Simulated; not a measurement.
Pa43+, 48 electrons, occupied as [Kr] 4d10 4f2.

Calculated with a radial shooting solver on a logarithmic mesh with Libxc functionals: Dirac Kohn-Sham, BLYP, spin-unpolarised, spherical densities, finite nucleus; open shells are shared between the two j in proportion to 2j + 1; Fermi nuclear charge, rms radius 5.6995 fm.

Energy parts (hartree):
total: -26144.4331
kinetic: 32023.4860
electron-nucleus: -63961.2917
Hartree: 6187.1953
exchange-correlation: -393.8227

Orbitals (lengths in bohr, moments of r in powers of bohr):
[
 {"orbital": "1s1/2", "occ.": "2", "eigenvalue (hartree)": "-4207.821", "<r>": "0.01388", "small-component weight": "1.24e-01"},
 {"orbital": "2s1/2", "occ.": "2", "eigenvalue (hartree)": "-838.3206", "<r>": "0.05750", "small-component weight": "2.92e-02"},
 {"orbital": "2p1/2", "occ.": "2", "eigenvalue (hartree)": "-811.2842", "<r>": "0.04660", "small-component weight": "2.94e-02"},
 {"orbital": "2p3/2", "occ.": "4", "eigenvalue (hartree)": "-678.0371", "<r>": "0.05669", "small-component weight": "2.49e-02"},
 {"orbital": "3s1/2", "occ.": "2", "eigenvalue (hartree)": "-261.1633", "<r>": "0.1489", "small-component weight": "1.01e-02"},
 {"orbital": "3p1/2", "occ.": "2", "eigenvalue (hartree)": "-248.8609", "<r>": "0.1399", "small-component weight": "1.01e-02"},
 {"orbital": "3p3/2", "occ.": "4", "eigenvalue (hartree)": "-217.8553", "<r>": "0.1575", "small-component weight": "8.80e-03"},
 {"orbital": "3d3/2", "occ.": "4", "eigenvalue (hartree)": "-198.2136", "<r>": "0.1359", "small-component weight": "8.65e-03"},
 {"orbital": "3d5/2", "occ.": "6", "eigenvalue (hartree)": "-191.8760", "<r>": "0.1411", "small-component weight": "8.33e-03"},
 {"orbital": "4s1/2", "occ.": "2", "eigenvalue (hartree)": "-110.2696", "<r>": "0.3090", "small-component weight": "4.12e-03"},
 {"orbital": "4p1/2", "occ.": "2", "eigenvalue (hartree)": "-104.7423", "<r>": "0.3051", "small-component weight": "4.04e-03"},
 {"orbital": "4p3/2", "occ.": "4", "eigenvalue (hartree)": "-95.38040", "<r>": "0.3338", "small-component weight": "3.60e-03"},
 {"orbital": "4d3/2", "occ.": "4", "eigenvalue (hartree)": "-86.63896", "<r>": "0.3232", "small-component weight": "3.43e-03"},
 {"orbital": "4d5/2", "occ.": "6", "eigenvalue (hartree)": "-84.77285", "<r>": "0.3311", "small-component weight": "3.33e-03"},
 {"orbital": "4f5/2", "occ.": "0.857143", "eigenvalue (hartree)": "-74.09086", "<r>": "0.3035", "small-component weight": "3.03e-03"},
 {"orbital": "4f7/2", "occ.": "1.14286", "eigenvalue (hartree)": "-73.53633", "<r>": "0.3069", "small-component weight": "2.99e-03"},
 {"orbital": "5s1/2", "occ.": "0", "eigenvalue (hartree)": "-59.91597", "<r>": "0.5530", "small-component weight": "1.99e-03"},
 {"orbital": "5p1/2", "occ.": "0", "eigenvalue (hartree)": "-57.34080", "<r>": "0.5571", "small-component weight": "1.94e-03"},
 {"orbital": "5p3/2", "occ.": "0", "eigenvalue (hartree)": "-53.70342", "<r>": "0.5973", "small-component weight": "1.78e-03"}
]

The highest occupied level is 4f7/2 at -2001.0 eV. The electron density at the nucleus is 5.718e+06 e/bohr^3. For comparison, the ionisation energy in NIST's Atomic Spectra Database is 2060 eV (theoretical). In exact Kohn-Sham theory the highest level is minus the ionisation energy, but local and semilocal functionals leave it too shallow, through self-interaction and a potential that decays too fast; potentials with the right tail come closer. The density falls to 0.001 e/bohr^3 at r = 0.95 bohr. Summed over all electrons, <r^2> = 2.844 bohr^2, which gives a Langevin (diamagnetic) susceptibility term of -2.25 x 10^-6 cm^3/mol.

Beside tabulated values, note that spin-unpolarised runs miss the spin-polarisation part of the exchange energy of open shells.

Time and hardware: the calculation behind this took 0.11 s (wall time) on one thread (processor not recorded).
